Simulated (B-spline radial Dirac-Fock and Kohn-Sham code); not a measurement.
## Magnetic form factor of the 3d shell of Fm⁷⁸⁺

System: fermium as Fm⁷⁸⁺ in the configuration [Ar] 3d4.

The run's input, task.json:

```json
{"items": [{
  "Z": 100,
  "q": 78,
  "cfg": [[1, 0, 2], [2, 0, 2], [2, 1, 6], [3, 0, 2], [3, 1, 6], [3, 2, 4]],
  "A": 257,
  "rrms": 5.8852,
  "do": ["scatter"],
  "s": [0.0, 0.05, 0.1, 0.15, 0.2, 0.25, 0.3, 0.35, 0.4, 0.45, 0.5, 0.6, 0.7, 0.8, 0.9, 1.0, 1.1, 1.2, 1.4, 1.6, 1.8, 2.0, 2.5, 3.0, 3.5, 4.0, 5.0, 6.0],
  "pz": [0, 0.1, 0.14, 0.19, 0.25, 0.35, 0.47, 0.65, 0.88, 1.2, 1.6, 2.3, 3.1, 4.2, 5.7, 7.8, 11.0, 15.0, 20.0, 27.0, 37.0],
  "hv_scatter": [1000, 8047.8, 10000, 17479.3, 100000, 200000, 500000, 1000000]
}]}
```

Run with: `python xray_run.py task.json out`

Calculated with a B-spline atomic structure program, using configuration-average Dirac-Fock orbitals. ⟨j_K⟩ is the integral of the 3d radial density with the spherical Bessel function j_K(4πsr), s = sin θ/λ.

```csv
s (Å⁻¹),⟨j0⟩,⟨j2⟩,⟨j4⟩
0,1.0000,0.0000,0.0000
0.05,0.9997,0.0001,0.0000
0.1,0.9988,0.0005,0.0000
0.15,0.9974,0.0010,0.0000
0.2,0.9954,0.0018,0.0000
0.25,0.9928,0.0029,0.0000
0.3,0.9896,0.0041,0.0000
0.35,0.9859,0.0056,0.0000
0.4,0.9817,0.0073,0.0000
0.45,0.9769,0.0092,0.0000
0.5,0.9715,0.0113,0.0001
0.6,0.9592,0.0162,0.0001
0.7,0.9449,0.0218,0.0002
0.8,0.9287,0.0281,0.0003
0.9,0.9106,0.0351,0.0005
1,0.8908,0.0426,0.0008
1.1,0.8694,0.0507,0.0011
1.2,0.8466,0.0592,0.0016
1.4,0.7971,0.0773,0.0028
1.6,0.7436,0.0962,0.0046
```

Radial moments of the shell: ⟨r²⟩ = 0.01569, ⟨r⁴⟩ = 0.0004117, ⟨r⁶⟩ = 1.624e-05 in powers of bohr.
